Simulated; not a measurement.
C I, 6 electrons, occupied as [He] 2s2 2p2. Calculated with a radial shooting solver on a logarithmic mesh with Libxc functionals: scalar-relativistic Kohn-Sham, HCTH/407, spin-polarised, spherical densities, point nucleus; open shells are filled with parallel spins first.

Normalised radial functions P(r) = r R(r), r in bohr:

r,1s up,2s down,2p up
0.01608,0.4039,0.0859,0.0016
0.02012,0.4931,0.1048,0.0025
0.02497,0.5944,0.1263,0.0037
0.03124,0.7162,0.1520,0.0058
0.03877,0.8498,0.1800,0.0087
0.04851,1.0032,0.2118,0.0132
0.0602,1.1616,0.2440,0.0196
0.07532,1.3290,0.2769,0.0294
0.09348,1.4823,0.3049,0.0430
0.1169,1.6167,0.3250,0.0631
0.1451,1.7038,0.3297,0.0900
0.1801,1.7292,0.3126,0.1264
0.2254,1.6722,0.2636,0.1763
0.2797,1.5279,0.1793,0.2374
0.3499,1.2924,0.0502,0.3145
0.4343,1.0083,-0.1111,0.4002
0.5433,0.6991,-0.3034,0.4969
0.6743,0.4332,-0.4917,0.5904
0.8436,0.2249,-0.6627,0.6743
1.047,0.0988,-0.7716,0.7241
1.31,0.0329,-0.7947,0.7268
1.626,0.0085,-0.7282,0.6765
2.034,0.0014,-0.5876,0.5752
2.524,0.0002,-0.4271,0.4459
3.133,0.0000,-0.2858,0.3106
3.919,0.0000,-0.1674,0.1891
4.864,0.0000,-0.0738,0.1028
6.086,0.0000,-0.0206,0.0476
7.553,0.0000,-0.0043,0.0186

1s up: eigenvalue -273.13 eV, 0 radial nodes, <r> = 0.271 bohr, 90 % of the charge inside 0.486 bohr. 2s down: eigenvalue -11.735 eV, 1 radial node at r = 0.376 bohr, <r> = 1.66 bohr, 90 % of the charge inside 2.73 bohr. 2p up: eigenvalue -6.332 eV, 0 radial nodes, <r> = 1.71 bohr, 90 % of the charge inside 2.92 bohr.

Timing: the run behind this took 0.14 s of wall time on one thread (processor not recorded).
